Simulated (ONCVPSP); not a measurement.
Ra: excitation energies, all-electron against ONCV

radium, optimised norm-conserving Vanderbilt (ONCV), made with ONCVPSP 4.0.1 (PBE, scalar-relativistic). Core [Xe] 4f14 5d10, reference 6s2 6p6 7s2. Waves: 6s+7s: rc 2.70 bohr, ncon 4, nbas 7, qcut 5 1/bohr, 2 projectors; 6p: rc 2.50 bohr, ncon 3, nbas 8, qcut 4.7 1/bohr, 1 projector; d scattering state at 0.25 Ha: rc 2.50 bohr, ncon 3, nbas 7, qcut 4 1/bohr, local. Local part: the d channel. Core correction: Teter function, fcfact 1.75, rcfact 1.55.

In the d channel the program set the typed energies aside and used 0.050 Ha.

Energies are relative to the spin-unpolarised reference configuration 6s2 6p6 7s2; without spin polarisation the order of configurations can differ from experiment.

| valence configuration | charge | ΔE all-electron (eV) | error AE − PS (meV) |
| --- | --- | --- | --- |
| 6s2 6p6 7s0 | +2 | 15.593 | -12 |
| 6s2 6p6 7s1.5 | +0.5 | 2.169 | -0.5 |

What are ΔE and the potential's error for 6s2 6p6 7s1?

ΔE = 5.446 eV all-electron; the error (AE − PS) is -1.8 meV.

What are ΔE and the potential's error for 6s2 6p6 7s1 7p1?

ΔE = 2.341 eV all-electron; the error (AE − PS) is +17 meV.

Levels in the configuration 6s2 6p6 7s1 7p1:

```json
{"level": "6s", "all-electron (eV)": "-36.356", "pseudo (eV)": "-36.324"}
{"level": "6p", "all-electron (eV)": "-17.921", "pseudo (eV)": "-17.886"}
{"level": "7s", "all-electron (eV)": "-4.020", "pseudo (eV)": "-4.008"}
{"level": "7p", "all-electron (eV)": "-1.613", "pseudo (eV)": "-1.619"}
```

The ONCVPSP run behind this took 4.1 s (wall time) on one thread (processor not recorded).
